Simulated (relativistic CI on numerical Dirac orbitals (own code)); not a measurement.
Forbidden transitions in Ds⁸³⁺

Method of calculation: Dirac-Coulomb-Breit CI, KLI orbitals optimised for each configuration, QED by a radiative potential, unscaled Slater integrals (own radial code, finite nucleus).

Configuration list (outside the closed core [Ne]): 3s²3p⁶3d⁹, 3s²3p⁵3d¹⁰, 3s3p⁶3d¹⁰, 3s²3p⁶3d⁸4s, 3s²3p⁶3d⁸4p, 3s²3p⁶3d⁸4d, 3s²3p⁴3d¹⁰4s, 3s²3p⁵3d⁹4s, 3s²3p⁶3d⁸4f, 3s²3p⁶3d⁷4s², 3s²3p⁴3d¹⁰4p, 3s²3p⁵3d⁹4p, 3s²3p⁶3d⁷4s4p, 3s²3p⁴3d¹⁰4d, 3s3p⁵3d¹⁰4s, 3s²3p⁶3d⁷4s4d, 3s²3p⁵3d⁹4d, 3s²3p⁶3d⁸5s, 3s²3p⁶3d⁷4p², 3s²3p⁵3d⁸4s², 3s²3p⁵3d⁹4f, 3s²3p⁶3d⁸5p, 3s3p⁵3d¹⁰4p, 3s²3p⁶3d⁷4p4d, 3s3p⁶3d⁹4s, 3s²3p⁶3d⁸5d, 3s²3p⁵3d⁸4s4p, 3s²3p⁶3d⁸5f, 3s²3p⁶3d⁸5g, 3s3p⁵3d¹⁰4d, 3s²3p⁶3d⁷4d², 3s²3p⁵3d⁸4s4d, 3s²3p⁵3d⁸4p², 3s3p⁶3d⁹4p, 3s²3p⁴3d⁹4s², 3p⁶3d¹⁰4s. Levels of other configurations are missing.

| λ vac (Å) | Lower | Upper | Type | A (s⁻¹) | gf | Branching (%) |
| --- | --- | --- | --- | --- | --- | --- |
| 1.7994 | 3s²3p⁶3d⁹ ²D5/2 [1] | 3s²3p⁵3d⁹4f ²F7/2 [365] | E2 | 1.04e+12 | 4.05e-03 | 9.1 |
| 1.8006 | 3s²3p⁶3d⁹ ²D5/2 [1] | 3s²3p⁵3d⁹4f ²G9/2 [364] | E2 | 1.93e+12 | 9.37e-03 | 15.4 |
| 1.8038 | 3s²3p⁶3d⁹ ²D5/2 [1] | 3s²3p⁵3d⁹4f ²F7/2 [361] | E2 | 7.30e+12 | 2.85e-02 | 36.3 |
| 1.8044 | 3s²3p⁶3d⁹ ²D5/2 [1] | 3s²3p⁵3d⁹4f ²G9/2 [360] | E2 | 5.47e+12 | 2.67e-02 | 29.2 |
| 1.8078 | 3s²3p⁶3d⁹ ²D5/2 [1] | 3s²3p⁵3d⁹4f ²P3/2 [357] | E2 | 6.95e+12 | 1.36e-02 | 2.7 |
| 1.8083 | 3s²3p⁶3d⁹ ²D5/2 [1] | 3s²3p⁵3d⁹4f ²D5/2 [355] | E2 | 7.17e+12 | 2.11e-02 | 2.4 |
| 1.8097 | 3s²3p⁶3d⁹ ²D5/2 [1] | 3s²3p⁵3d⁹4f ²P1/2 [354] | E2 | 8.17e+12 | 8.03e-03 | 2.5 |
| 1.8132 | 3s²3p⁶3d⁹ ²D5/2 [1] | 3s²3p⁵3d⁹4f ²F7/2 [352] | E2 | 4.75e+11 | 1.87e-03 | 5.5 |
| 1.8132 | 3s²3p⁶3d⁹ ²D5/2 [1] | 3s²3p⁵3d⁹4f ²G9/2 [351] | E2 | 2.96e+12 | 1.46e-02 | 28.3 |
| 1.8146 | 3s²3p⁶3d⁹ ²D5/2 [1] | 3s²3p⁵3d⁹4f ²P3/2 [349] | E2 | 4.24e+12 | 8.37e-03 | 4.7 |
| 1.8156 | 3s²3p⁶3d⁹ ²D5/2 [1] | 3s²3p⁵3d⁹4f ²G7/2 [348] | E2 | 1.05e+12 | 4.16e-03 | 11.2 |
| 1.8159 | 3s²3p⁶3d⁹ ²D5/2 [1] | 3s²3p⁵3d⁹4f ²G9/2 [347] | E2 | 6.61e+11 | 3.27e-03 | 15.7 |
| 1.8167 | 3s²3p⁶3d⁹ ²D5/2 [1] | 3s²3p⁵3d⁹4f ²D5/2 [346] | E2 | 2.24e+12 | 6.65e-03 | 10.7 |
| 1.8169 | 3s²3p⁶3d⁹ ²D5/2 [1] | 3s²3p⁵3d⁹4f ²F7/2 [344] | E2 | 1.31e+12 | 5.20e-03 | 16.2 |
| 1.8218 | 3s²3p⁶3d⁹ ²D5/2 [1] | 3s²3p⁵3d⁹4f ⁴P1/2 [333] | E2 | 1.22e+12 | 1.21e-03 | 2.4 |
| 1.8317 | 3s²3p⁶3d⁹ ²D5/2 [1] | 3s²3p⁵3d⁹4f ⁴G9/2 [317] | E2 | 3.30e+11 | 1.66e-03 | 6.7 |
| 1.8333 | 3s²3p⁶3d⁹ ²D5/2 [1] | 3s²3p⁵3d⁹4f ⁴F7/2 [316] | E2 | 1.80e+11 | 7.25e-04 | 3.8 |
| 2.1072 | 3s²3p⁶3d⁹ ²D3/2 [2] | 3s²3p⁶3d⁸4d ²F7/2 [251] | E2 | 1.32e+11 | 7.05e-04 | 7.0 |
| 2.1545 | 3s²3p⁶3d⁹ ²D3/2 [2] | 3s²3p⁶3d⁸4d ²D3/2 [226] | E2 | 6.18e+11 | 1.72e-03 | 2.3 |
| 2.2600 | 3s²3p⁶3d⁹ ²D5/2 [1] | 3s²3p⁶3d⁸4d ²D5/2 [104] | E2 | 2.51e+11 | 1.15e-03 | 9.7 |
| 2.2692 | 3s²3p⁶3d⁹ ²D3/2 [2] | 3s²3p⁶3d⁸4d ²P3/2 [175] | E2 | 2.76e+11 | 8.51e-04 | 12.9 |
| 2.2700 | 3s²3p⁶3d⁹ ²D3/2 [2] | 3s²3p⁶3d⁸4d ²F7/2 [172] | E2 | 3.37e+11 | 2.09e-03 | 15.1 |
| 2.2709 | 3s²3p⁶3d⁹ ²D5/2 [1] | 3s²3p⁶3d⁸4d ²P3/2 [94] | E2 | 6.30e+11 | 1.95e-03 | 25.2 |
| 2.2713 | 3s²3p⁶3d⁹ ²D3/2 [2] | 3s²3p⁶3d⁸4d ²D5/2 [170] | E2 | 4.93e+11 | 2.29e-03 | 20.2 |
| 2.2721 | 3s²3p⁶3d⁹ ²D3/2 [2] | 3s²3p⁶3d⁸4d ²P1/2 [169] | E2 | 4.77e+11 | 7.38e-04 | 19.6 |
| 2.2749 | 3s²3p⁶3d⁹ ²D5/2 [1] | 3s²3p⁶3d⁸4d ²F7/2 [88] | E2 | 2.66e+11 | 1.65e-03 | 13.2 |
| 2.2761 | 3s²3p⁶3d⁹ ²D3/2 [2] | 3s²3p⁶3d⁸4d ⁴D7/2 [162] | E2 | 1.47e+11 | 9.12e-04 | 7.6 |
| 2.2769 | 3s²3p⁶3d⁹ ²D5/2 [1] | 3s²3p⁶3d⁸4d ²D5/2 [85] | E2 | 2.91e+11 | 1.36e-03 | 14.2 |
| 2.2789 | 3s²3p⁶3d⁹ ²D5/2 [1] | 3s²3p⁶3d⁸4d ⁴F9/2 [84] | E2 | 4.58e+11 | 3.57e-03 | 20.5 |
| 2.2796 | 3s²3p⁶3d⁹ ²D3/2 [2] | 3s²3p⁶3d⁸4d ²D3/2 [159] | E2 | 2.73e+11 | 8.51e-04 | 13.3 |
| 2.2825 | 3s²3p⁶3d⁹ ²D5/2 [1] | 3s²3p⁶3d⁸4d ²P3/2 [75] | E2 | 2.83e+11 | 8.83e-04 | 14.4 |
| 2.3740 | 3s²3p⁶3d⁹ ²D5/2 [1] | 3s²3p⁵3d⁹4p ²P1/2 [62] | E2 | 7.41e+11 | 1.25e-03 | 13.6 |
| 2.3745 | 3s²3p⁶3d⁹ ²D5/2 [1] | 3s²3p⁵3d⁹4p ²D3/2 [61] | E2 | 3.38e+11 | 1.14e-03 | 6.5 |
| 2.3794 | 3s²3p⁵3d¹⁰ ²P°3/2 [3] | 3s²3p⁴3d¹⁰4p ²P°1/2 [247] | E2 | 7.28e+11 | 1.24e-03 | 6.7 |
| 2.3824 | 3s²3p⁶3d⁹ ²D5/2 [1] | 3s²3p⁵3d⁹4p ²F7/2 [60] | E2 | 5.89e+11 | 4.01e-03 | 6.7 |
| 2.3848 | 3s²3p⁶3d⁹ ²D3/2 [2] | 3s²3p⁵3d⁹4p ²G7/2 [109] | E2 | 6.47e+11 | 4.42e-03 | 9.5 |
| 2.3869 | 3s²3p⁶3d⁹ ²D5/2 [1] | 3s²3p⁵3d⁹4p ⁴P5/2 [59] | E2 | 3.79e+11 | 1.94e-03 | 12.1 |
| 2.3923 | 3s²3p⁶3d⁹ ²D3/2 [2] | 3s²3p⁵3d⁹4p ⁴F5/2 [107] | E2 | 3.87e+11 | 1.99e-03 | 7.5 |
| 2.3938 | 3s²3p⁵3d¹⁰ ²P°3/2 [3] | 3s²3p⁴3d¹⁰4p ²D°5/2 [246] | E2 | 1.06e+12 | 5.48e-03 | 7.9 |
| 2.3940 | 3s²3p⁶3d⁹ ²D5/2 [1] | 3s²3p⁵3d⁹4p ²P3/2 [58] | E2 | 2.61e+11 | 8.96e-04 | 5.6 |
| 2.3942 | 3s²3p⁶3d⁹ ²D5/2 [1] | 3s²3p⁵3d⁹4p ²F5/2 [57] | E2 | 3.24e+11 | 1.67e-03 | 9.2 |
| 2.3974 | 3s²3p⁵3d¹⁰ ²P°3/2 [3] | 3s²3p⁴3d¹⁰4p ⁴P°3/2 [245] | E2 | 2.75e+11 | 9.49e-04 | 2.6 |
| 2.4006 | 3s²3p⁶3d⁹ ²D5/2 [1] | 3s²3p⁵3d⁹4p ²G9/2 [56] | E2 | 6.12e+11 | 5.28e-03 | 25.1 |
| 2.8430 | 3s²3p⁶3d⁹ ²D5/2 [1] | 3s²3p⁶3d⁸4s ²G9/2 [20] | E2 | 9.27e+10 | 1.12e-03 | 99.7 |
| 3.1744 | 3s²3p⁶3d⁹ ²D5/2 [1] | 3s²3p⁶3d⁸4s ²F7/2 [6] | E2 | 1.82e+11 | 2.20e-03 | 100.0 |

Terms are leading LS components. Brackets give the number of a level in order of energy, since labels repeat. The list gives strong lines, with weight on those to low levels, among the lowest 400 of 5304 levels, so that lines to higher ones, which can be the strongest, are missing. Levels whose partners in the same complex of configurations lie outside the list can be far off, and so can their lines. Rates are taken at the computed energies, electric ones in the length gauge.

At this charge energies of transitions that change n are usually good to better than 1 %, and those within a shell (Δn = 0) to a few per cent.

LS names give the leading component of a level, which can be under half, so a name can repeat, a term be missing and a line seem to break the LS rules.

Time and hardware: the run behind this needed 13 s on one thread (processor not recorded).
